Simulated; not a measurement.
Calculated with an electronic-structure code (gas phase, PBE0-D4/def2-TZVP geometries, no zero-point term in ΔE). CBS: MP2 limit from def2 TZ/QZ plus the TZ coupled-cluster correction, frozen cores. DFT in def2-TZVPP. B3LYP here is the variant with VWN-RPA as its local correlation; programs differ in this. Each species was taken in one conformer, which may not be the lowest.

`B[SiH](C)Cl` + `CN[SiH2]N` → `BN[SiH2]NC` + `C[SiH2]Cl`  (cleavage of the B–Si bond)

| level | ΔE (kJ/mol) | difference from CCSD(T)/CBS |
| --- | --- | --- |
| PBE-D4 | -162.1 | 5.1 |
| r2SCAN-D4 | -166.3 | 0.9 |
| PBE0-D4 | -163.3 | 3.9 |
| B3LYP-D4 | -169.6 | -2.4 |
| B2PLYP | -172.3 | -5.1 |
| MP2/def2-TZVPP | -175.1 | -7.9 |
| SCS-MP2/def2-TZVPP | -173.8 | -6.6 |
| MP2/def2-QZVPP | -173.7 | -6.5 |
| SCS-MP2/def2-QZVPP | -172.5 | -5.3 |
| CCSD/CBS(def2) | -166.0 | 1.2 |
| CCSD(T)/CBS | -167.2 | 0 |

Largest T1 diagnostic among the species: 0.012.

CCSD(T)/CBS has its own doubt, a few kJ/mol and more with outer-core shells, so smaller differences from it don't rank the levels.

Wall times of runs on species here (8 to 14 atoms): PBE-D4/def2-TZVPP single point (4 runs), 1.8 to 3.5 s each; PBE0-D4/def2-TZVP vibrational analysis (3 runs), 74 s to 2.7 min each. They ran on 2 to 4 threads of AMD EPYC 7B13 or Arm Neoverse V2 (where recorded). Some hosts were shared, so the times are rough. The program was a development build.
